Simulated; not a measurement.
A set of 12 reactions (redistribution), with CCSD(T)/CBS values in kJ/mol:

```json
{"reaction": "`[GeH3][SiH]1CS1` + `C[S][Al]([CH3])[F]` → `F[Si]1([GeH3])CS1` + `[CH3][AlH][S]C`", "ΔE": "60.0"}
{"reaction": "`[SiH3]NCBCl` + `OBCO` → `OCBBCl` + `OCN[SiH3]`", "ΔE": "218.6"}
{"reaction": "`C#[C][SnH2][C]#C` + GeH₄ → `C#[C][SnH3]` + `C#[C][GeH3]`", "ΔE": "3.3"}
{"reaction": "`[F][GeH2][SiH3]` + `[GeH3][GeH2][SiH2][GeH2][GeH3]` → `[SiH3][GeH2][SiH2][GeH2][GeH3]` + `[F][GeH2][GeH3]`", "ΔE": "0.7"}
{"reaction": "`[NH2][Al]([F])[SiH3]` + `C=C[Si](O)(Cl)Cl` → `[F][Al]([SiH3])[Cl]` + `C=C[Si](N)(O)Cl`", "ΔE": "-29.6"}
{"reaction": "`C[Se]BCl` + `[AlH2][Se][SiH3]` → `C[Se][Se][SiH3]` + `[AlH2][BH]Cl`", "ΔE": "231.1"}
{"reaction": "`[CH3][GeH]([CH3])[Cl]` + `BC(=C)[SiH2][SiH3]` → `[CH3][GeH]([SiH3])[Cl]` + `BC(=C)[SiH2]C`", "ΔE": "-17.4"}
{"reaction": "`NC#C[SiH2][SiH3]` + `[SiH3][SiH2][GeH2][SiH2][SiH3]` → `[SiH3][SiH2][SiH2][GeH2][SiH2][SiH3]` + `NC#C[SiH3]`", "ΔE": "-9.0"}
{"reaction": "`[SiH3]OB(Cl)Br` + `[OH][Mg][SH]` → `[SiH3]OB(S)Cl` + `[OH][Mg][Br]`", "ΔE": "-64.5"}
{"reaction": "`C[SiH2][NH][ZnH]` + `COB[SiH3]` → `CO[BH][ZnH]` + `C[SiH2]N[SiH3]`", "ΔE": "-4.2"}
{"reaction": "`BCBS` + `CN([SiH3])[SiH2]F` → `BN(C)[SiH2]F` + `[SiH3]CBS`", "ΔE": "-79.9"}
{"reaction": "`[CH3][Ti]([OH])([OH])[Cl]` + `O[SiH](F)F` → `[OH][Ti]([OH])([F])[Cl]` + `C[SiH](O)F`", "ΔE": "-25.7"}
```

Gas-phase electronic energies from the program, PBE0-D4/def2-TZVP geometries. CCSD(T)/CBS is the MP2 limit (def2-TZVPP, def2-QZVPP) plus CCSD(T) − MP2 in def2-TZVPP, frozen cores. Functionals use def2-TZVPP. B3LYP here is the variant with VWN-RPA as its local correlation; programs differ in this. def2 core potentials past Kr. For Br, Ge, Mg, Se, Sn, Ti outer-core shells are correlated without core-valence functions, which leaves a few kJ/mol of doubt a bond. Scalar relativity is left out up to krypton. One conformer a species, not always the lowest. Close contacts that the SMILES don't draw, and that count in the energies: B···O 1.69 Å in `OCBBCl`.

Question: Give the mean, mean absolute and largest difference (level minus CCSD(T)/CBS, kJ/mol) for: PBE-D4, r2SCAN-D4, PBE0-D4, B3LYP-D4, ωB97X-V, ωB97M-V, PBE, B3LYP, MP2/def2-TZVPP, SCS-MP2/def2-TZVPP, CCSD/def2-TZVPP, CCSD(T)/def2-TZVPP, SCS-MP2/def2-QZVPP, CCSD/CBS(def2). (An estimate is asked.)

Answer: Computed: 
```json
{"level": "PBE-D4", "mean": "-5.5", "mean absolute": "7.5", "largest": "-31.6"}
{"level": "r2SCAN-D4", "mean": "-3.1", "mean absolute": "4.9", "largest": "-23.3"}
{"level": "PBE0-D4", "mean": "-4.1", "mean absolute": "4.6", "largest": "-20.8"}
{"level": "B3LYP-D4", "mean": "-3.9", "mean absolute": "4.8", "largest": "-16.5"}
{"level": "ωB97X-V", "mean": "-3.7", "mean absolute": "4.4", "largest": "-20.3"}
{"level": "ωB97M-V", "mean": "-3.4", "mean absolute": "3.6", "largest": "-13.7"}
{"level": "PBE", "mean": "-5.3", "mean absolute": "8.1", "largest": "-32.6"}
{"level": "B3LYP", "mean": "-3.5", "mean absolute": "5.5", "largest": "-18.0"}
{"level": "MP2/def2-TZVPP", "mean": "1.1", "mean absolute": "2.4", "largest": "15.1"}
{"level": "SCS-MP2/def2-TZVPP", "mean": "0.1", "mean absolute": "1.6", "largest": "5.0"}
{"level": "CCSD/def2-TZVPP", "mean": "-0.6", "mean absolute": "1.6", "largest": "-3.7"}
{"level": "CCSD(T)/def2-TZVPP", "mean": "-1.0", "mean absolute": "2.2", "largest": "-8.2"}
{"level": "SCS-MP2/def2-QZVPP", "mean": "0.8", "mean absolute": "1.5", "largest": "3.3"}
{"level": "CCSD/CBS(def2)", "mean": "0.4", "mean absolute": "1.8", "largest": "5.2"}
```

The largest T1 diagnostic in the set is 0.024, for `[OH][Ti]([OH])([F])[Cl]` (customary mark 0.02).

CCSD(T)/CBS is a level of theory with its own doubt, and the functionals carry their triple-zeta basis error, so these figures describe this set and don't rank the functionals.

Wall-clock times of runs on species here (4 to 20 atoms): PBE-D4/def2-TZVPP single point (48 runs), 0.8 to 11 s each on 2 to 6 threads, plus one NVIDIA H100 GPU for 6 of the runs; r2SCAN-D4/def2-TZVPP single point (48 runs), 1.4 to 15 s each on 2 to 6 threads, plus one NVIDIA H100 GPU for 6 of the runs; wB97X-V/def2-TZVPP single point (48 runs), 1.9 to 25 s each on 2 to 6 threads, plus one NVIDIA H100 GPU for 6 of the runs; MP2/def2-QZVPP single point (44 runs), 3.8 to 57 s each on 2 to 6 threads, plus one NVIDIA H100 GPU for 6 of the runs; PBE0-D4/def2-TZVP relaxation (48 runs), 2.5 s to 5.3 min each on 2 to 6 threads, plus one NVIDIA H100 GPU for 6 of the runs; PBE0-D4/def2-TZVP vibrational analysis (36 runs), 17 s to 5.9 min each on 2 to 4 threads, plus one NVIDIA H100 GPU for one of the runs. They ran on various AMD EPYC, Arm Neoverse and Intel Xeon processors (where recorded). Some hosts and some GPUs were shared with other jobs. The program was a development build.
